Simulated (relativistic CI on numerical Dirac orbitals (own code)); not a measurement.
## Fl LXXVII: q coefficients and field-shift factors

These numbers are calculated, not measured: Dirac-Coulomb-Breit CI, KLI orbitals optimised for each configuration, derivatives by finite differences, unscaled Slater integrals, QED left out (own radial code, finite nucleus).

Configuration list (outside the closed core [Ar] 3d10): 4s2 4p6 4d2, 4s2 4p6 4d 4f, 4s2 4p6 4f2, 4s2 4p5 4d3, 4s2 4p4 4d4, 4s 4p6 4d2 4f, 4s2 4p6 4f 5s, 4p6 4d4. Levels of other configurations are missing.

With x = (α/α₀)² − 1 an excitation energy changes as ω = ω₀ + qx; K = 2q/ω₀ is the relative enhancement. Terms are leading LS components, so labels can repeat. The field-shift factor is F = δν/δ⟨r²⟩ for the transition from the lowest level.

Lowest level 4s2 4p6 4d2 3F_2.

| Level | ω₀ (cm⁻¹) | q (cm⁻¹) | K | F (GHz/fm²) |
| --- | --- | --- | --- | --- |
| 4s2 4p6 4d2 3P_0 | 132975 | 15210 | 0.229 | 1.27 |
| 4s2 4p6 4d2 3F_3 | 1405640 | 1.503e+06 | 2.14 | 488 |
| 4s2 4p6 4d2 3P_2 | 1463072 | 1.505e+06 | 2.06 | 490 |
| 4s2 4p6 4d2 3P_1 | 1488518 | 1.511e+06 | 2.03 | 492 |
| 4s2 4p6 4d2 1G_4 | 1491652 | 1.502e+06 | 2.01 | 495 |
| 4s2 4p5 4d3 3D°_2 | 2606606 | 263100 | 0.202 | 581 |
| 4s2 4p5 4d3 3P°_1 | 2656930 | 278300 | 0.209 | 597 |
| 4s2 4p5 4d3 3P°_0 | 2660037 | 263200 | 0.198 | 599 |
| 4s2 4p5 4d3 3F°_3 | 2676878 | 260800 | 0.195 | 578 |
| 4s2 4p6 4d2 3F_4 | 2857964 | 3.008e+06 | 2.1 | 978 |
| 4s2 4p6 4d2 1D_2 | 2904253 | 3.013e+06 | 2.07 | 984 |
| 4s2 4p6 4d2 1S_0 | 3026314 | 3.018e+06 | 1.99 | 988 |
| 4s2 4p5 4d3 5F°_3 | 3937810 | 1.756e+06 | 0.892 | 1070 |
| 4s2 4p5 4d3 5S°_2 | 3978421 | 1.758e+06 | 0.884 | 1070 |
| 4s2 4p5 4d3 5G°_4 | 3980383 | 1.756e+06 | 0.882 | 1070 |
| 4s2 4p5 4d3 5D°_1 | 4020688 | 1.759e+06 | 0.875 | 1090 |
| 4s2 4p5 4d3 5D°_2 | 4020903 | 1.768e+06 | 0.879 | 1090 |
| 4s2 4p5 4d3 3G°_5 | 4035124 | 1.753e+06 | 0.869 | 1060 |
| 4s2 4p5 4d3 3H°_6 | 4037579 | 1.745e+06 | 0.864 | 1060 |
| 4s2 4p5 4d3 5D°_0 | 4038236 | 1.762e+06 | 0.872 | 1080 |
| 4s2 4p5 4d3 3F°_4 | 4040521 | 1.752e+06 | 0.867 | 1090 |
| 4s2 4p5 4d3 3G°_3 | 4042376 | 1.758e+06 | 0.87 | 1080 |
| 4s2 4p5 4d3 3G°_4 | 4090088 | 1.754e+06 | 0.858 | 1080 |

At this charge energies of transitions that change n are usually good to better than 1 %, and those within a shell (Δn = 0) to a few per cent.
